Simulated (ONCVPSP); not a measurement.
Pseudopotential generation for europium (Eu): ONCV, PBEsol, scalar-relativistic.

ONCVPSP 4.0.1 was run on this input:

```
# ATOM AND REFERENCE CONFIGURATION
# atsym  z   nc   nv     iexc    psfile
  Eu 63.00    9    5  -116133      upf
#
#   n    l    f
    1    0    2.00
    2    0    2.00
    2    1    6.00
    3    0    2.00
    3    1    6.00
    3    2   10.00
    4    0    2.00
    4    1    6.00
    4    2   10.00
    4    3    7.00
    5    0    2.00
    5    1    6.00
    6    0    1.75
    6    1    0.25
#
# PSEUDOPOTENTIAL AND OPTIMIZATION
# lmax
    3
#
#   l,   rc,      ep,       ncon, nbas, qcut
    0    2.45    0.00    4    8    4.50
    1    2.90    0.00    4    8    4.90
    2    2.75    0.03    5    9    3.90
    3    1.05    0.00    3    7   18.70
#
# LOCAL POTENTIAL
# lloc, lpopt,  rc(5),   dvloc0
    4    5    0.85    0.00
#
# VANDERBILT-KLEINMAN-BYLANDER PROJECTORs
# l, nproj, debl
    0    3    2.50
    1    2    3.50
    2    2    2.20
    3    1    2.80
#
# MODEL CORE CHARGE
# icmod, fcfact, rcfact
    0    0.00    0.00
#
# LOG DERIVATIVE ANALYSIS
# epsh1, epsh2, depsh
   -3.00    5.00    0.02
#
# OUTPUT GRID
# rlmax, drl
    6.00    0.01
#
# TEST CONFIGURATIONS
# ncnf
    4
# nvcnf
#   n    l    f
    5
    4    3    7.00
    5    0    2.00
    5    1    6.00
    6    0    2.00
    6    1    0.00
#
    5
    4    3    7.00
    5    0    2.00
    5    1    6.00
    6    0    1.00
    6    1    0.00
#
    5
    4    3    7.00
    5    0    2.00
    5    1    6.00
    6    0    0.00
    6    1    0.00
#
    5
    4    3    6.00
    5    0    2.00
    5    1    6.00
    6    0    2.00
    6    1    0.00
#
```

Command:

```bash
oncvpsp.x < Eu.dat > Eu.out
```

The program printed (shortened: citation, most of the input echo, consistency checks and plot data are left out):

```
ONCVPSP  (Optimized Norm-Conservinng Vanderbilt PSeudopotential)
scalar-relativistic version 4.0.1

LXC   Exchange
LXC     Perdew, Burke & Ernzerhof SOL (GGA)
LXC   Correlation
LXC     Perdew, Burke & Ernzerhof SOL (GGA)

sratom123: lschfb convergence ERROR n,l,iter=   4   3   4
```

The run stopped because the all-electron bound-state solver failed for one shell.

The run took about 0.07 s on one core of a shared server CPU.
